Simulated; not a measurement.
`CC[N](C)[AlH2]`. Charge 0, multiplicity 1. All single points use the PBE0-D4/def2-TZVP geometry. It is one conformer, not always the lowest.

```xyz
15

C     1.247   -1.432   -0.428
C     0.841    0.016   -0.580
N    -0.362    0.377    0.136
C    -0.686    1.773   -0.060
Al   -1.408   -0.637    1.156
H     2.159   -1.626   -0.996
H     0.471   -2.108   -0.798
H     1.440   -1.688    0.617
H     0.707    0.243   -1.650
H     1.669    0.661   -0.245
H    -1.595    2.042    0.482
H     0.123    2.427    0.295
H    -0.847    2.004   -1.123
H    -2.653    0.117    1.784
H    -1.107   -2.169    1.408
```

Task: What is the dipole moment at B3LYP/def2-TZVPP? (Best estimate.)

Result: Computed: 1.25 D, with components (0.88, 0.48, -0.75) D in this frame, pointing from negative to positive charge.

Task: And with PBE, r2SCAN, ωB97M-V? (Estimate.)

Result: The calculation gave: PBE 1.39 D, r2SCAN 1.36 D, ωB97M-V 1.19 D.

Task: Give the Mulliken charges with B3LYP, PBE, r2SCAN in def2-TZVPP. (Best estimate.)

Result: The calculation gave: 
| atom | B3LYP | PBE | r2SCAN |
| --- | --- | --- | --- |
| C1 | -0.27 | -0.26 | -0.16 |
| C2 | -0.01 | -0.03 | 0.08 |
| N3 | -0.22 | -0.15 | -0.26 |
| C4 | -0.18 | -0.18 | -0.05 |
| Al5 | 0.33 | 0.24 | 0.37 |
| H6 | 0.08 | 0.08 | 0.04 |
| H7 | 0.09 | 0.09 | 0.05 |
| H8 | 0.09 | 0.09 | 0.05 |
| H9 | 0.06 | 0.06 | 0.02 |
| H10 | 0.06 | 0.06 | 0.02 |
| H11 | 0.10 | 0.09 | 0.06 |
| H12 | 0.08 | 0.08 | 0.04 |
| H13 | 0.08 | 0.08 | 0.04 |
| H14 | -0.15 | -0.13 | -0.16 |
| H15 | -0.14 | -0.12 | -0.16 |

B3LYP here is the variant with VWN-RPA as its local correlation; programs differ in this.

Wall times of runs on this molecule (15 atoms): PBE0-D4/def2-TZVPP single point, 2.8 s; B97M-V/def2-TZVPP single point, 7.5 s; wB97M-V/def2-TZVPP single point, 9.5 s; PBE0-D4/def2-TZVP relaxation, 28 s; PBE0-D4/def2-TZVP vibrational analysis, 3 min. They ran on 4 threads (processor not recorded). The program was a development build.
